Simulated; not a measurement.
Reactions of `O[PH][SbH2]`.

Gas-phase electronic energies from the program, PBE0-D4/def2-TZVP geometries. CBS: MP2 limit from def2 TZ/QZ plus the TZ coupled-cluster correction, frozen cores. This one scheme is used for every species. Functionals use def2-TZVPP. Elements past krypton have def2 core potentials. For Sb, Se, Te outer-core shells are correlated without core-valence functions, which leaves a few kJ/mol of doubt a bond. Scalar relativity is left out up to krypton. One conformer a species, not always the lowest.

| reaction | CCSD(T)/CBS(def2) (kJ/mol) |
| --- | --- |
| `O[PH][SbH2]` + hydrogen peroxide → `OPO` + `[OH][SbH2]` | ? |
| `O[PH][SbH2]` + SiH₄ → `OP[SiH3]` + stibine | 26 |
| `O[PH][SbH2]` + `[SeH][SiH2][TeH]` → `OP[SiH2][SeH]` + `[SbH2][TeH]` | 0 |
| `O[PH][SbH2]` + `NC([SiH3])S` → `N[CH]([SiH3])[SbH2]` + `OPS` | -20 |

(1) Fill in the missing values. (Best estimate.)

Largest T1 diagnostic: 0.014, for `[OH][SbH2]`.

Answers

(1) The program gave: `O[PH][SbH2]` + hydrogen peroxide → `OPO` + `[OH][SbH2]`: -346.3 kJ/mol.

Wall times of runs on species here: PBE0-D4/def2-TZVP vibrational analysis (11 runs), 3.5 s to 5.1 min each. They ran on 2 to 4 threads of various AMD EPYC, Arm Neoverse and Intel Xeon processors (where recorded). Some shared hosts; development build.
